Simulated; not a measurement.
`C[SiH2][S][Ti]([Cl])([Cl])[Cl]`. Charge 0, multiplicity 1.

```csv
atom,x (Å),y (Å),z (Å)
C1,-1.3564,-0.0820,-1.0720
Si2,-0.4145,1.3834,-0.4211
S3,0.4412,1.0506,1.5434
Ti4,1.4312,-0.9338,1.3293
Cl5,-0.0553,-2.5217,1.4660
Cl6,2.3843,-1.0097,-0.6272
Cl7,2.8656,-1.0813,2.9485
H8,-0.6947,-0.9168,-1.3081
H9,-1.8751,0.2126,-1.9890
H10,-2.0994,-0.4209,-0.3479
H11,-1.3198,2.5388,-0.1980
H12,0.6929,1.7805,-1.3239
```

Question: List the harmonic frequencies (cm⁻¹, unscaled) at PBE0-D4/def2-TZVP. (Estimate.)

Answer: the program gave: 47, 61, 81, 106, 114, 125, 129, 139, 177, 210, 381, 462, 473, 490, 493, 509, 652, 692, 747, 883, 889, 944, 1280, 1441, 1446, 2230, 2241, 3053, 3137, 3155.

Question: Is this a minimum?

Answer: Yes, all 30 modes are real.

Question: Give the ideal-gas thermochemistry at 298.15 K and 1 bar (rigid rotor, harmonic oscillator; point group C1, symmetry number 1).

Answer: Zero-point energy 160.2 kJ/mol; H(298) − E = 193.9 kJ/mol; entropy 470.4 J/(mol·K), of which translation 176.8, rotation 130.9, vibration 162.8; G(298) − E = 53.7 kJ/mol. Modes under 100 cm⁻¹ are hindered rotations or soft bends, so the harmonic entropy is rough.

Wall-clock times of runs on this molecule (12 atoms): PBE0-D4/def2-TZVP relaxation, 34 s; PBE0-D4/def2-TZVP vibrational analysis, 3.6 min. They ran on one NVIDIA H100 GPU, with 3 threads (processor not recorded). Some GPUs were shared, so the times are rough. The program was a development build.
